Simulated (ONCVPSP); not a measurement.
Pu: ONCV pseudisation with LDA (Perdew-Zunger), scalar-relativistic reference atom.

ONCVPSP 4.0.1 input, shortened (lines: element, Z, core and valence counts, functional; n l f; lmax; l rc ep ncon nbas qcut; lloc lpopt rc5 dvloc0; l nproj debl; icmod fcfact rcfact), LDA (Perdew-Zunger), scalar-relativistic:

```
  Pu 94.00   12    5        3      upf
    1    0    2.00
    2    0    2.00
    2    1    6.00
    3    0    2.00
    3    1    6.00
    3    2   10.00
    4    0    2.00
    4    1    6.00
    4    2   10.00
    4    3   14.00
    5    0    2.00
    5    1    6.00
    5    2   10.00
    5    3    6.00
    6    0    2.00
    6    1    6.00
    7    0    2.00
    3
    0    2.05    0.00    3    6    6.10
    1    1.90    0.00    4    8    4.10
    2    1.15    0.00    4    9   13.90
    3    1.95    0.00    4    8    9.50
    4    5    0.90    0.00
    0    2    1.00
    1    3    1.40
    2    2    2.80
    3    1    1.10
    0    0.00    0.00
```

In the d channel the program set the typed energies aside and used -3.896, 0.250 Ha.

Poles of the logarithmic derivatives, all-electron (AE) and pseudo (PS). Narrow ghost or core levels that the grid stepped over were put in at their known energies. s: poles at -1.4 (AE) and -1.4, 4.1 (PS) Ha. p: poles at 0.7 (AE) and -3.9, 0.7 (PS) Ha. d: poles at -2.0 (AE) and -2.0 (PS) Ha. f: poles at 0.3 (AE) and 0.3 (PS) Ha. Test radii: s 2.09, p 1.93, d 1.17, f 1.98 bohr.

* Cutoffs needed: 46 Ha and 56 Ha (the cutoffs (Ha) at which the residual kinetic energy of the hardest occupied pseudo-wave falls to 1 and 0.1 mHa per electron)
* Ghost test: ghosts flagged at negative energy: s at -594.2 eV, p at -105.1 eV; GHOST(+) flagged for s at 115.7 eV; a true bound ghost makes a file unfit for plane-wave use
* Configuration tests: 1 of 4 tests not solved or not reliable

Cost: the ONCVPSP run behind this needed 7.6 s (wall time) on one thread (processor not recorded).
